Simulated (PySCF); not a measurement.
How methods differ on the ionisation energy of Cm⁹⁴⁺

Cm⁹⁴⁺ 1s2 (1S) → Cm⁹⁵⁺ 1s1 (2S), as a difference of total energies. All numbers are calculated (PySCF 2.14, the spin-free X2C one-electron Hamiltonian (Gaussian nucleus), in an even-tempered Gaussian basis (16 s from 360 bohr⁻², ratio 2.2; 7 p from 550 bohr⁻², ratio 2.4; 4 d from 1600 bohr⁻², ratio 2.4; 3 f from 2500 bohr⁻², ratio 2.4; 3 g from 3700 bohr⁻², ratio 2.4)). Correlated levels: nothing frozen; virtual orbitals above 40 to 60 times the deepest correlated orbital energy dropped. The calculations carry no spin-orbit coupling.

```
                 method  ionisation energy (eV)  difference from reference (eV)
                    UHF                143777.4                          +466.4
    MP2 (all electrons)                143780.3                          +469.3
SCS-MP2 (all electrons)                143780.9                          +469.9
   CCSD (all electrons)                143780.3                          +469.3
```

Reference: 143311 ± 4 eV (theoretical estimate listed by NIST; NIST Atomic Spectra Database, ionization energies).

For this ion Breit and QED terms and the two-electron picture change, all absent here, outweigh the differences among the correlated methods.

With two correlated electrons CCSD is exact in that space.
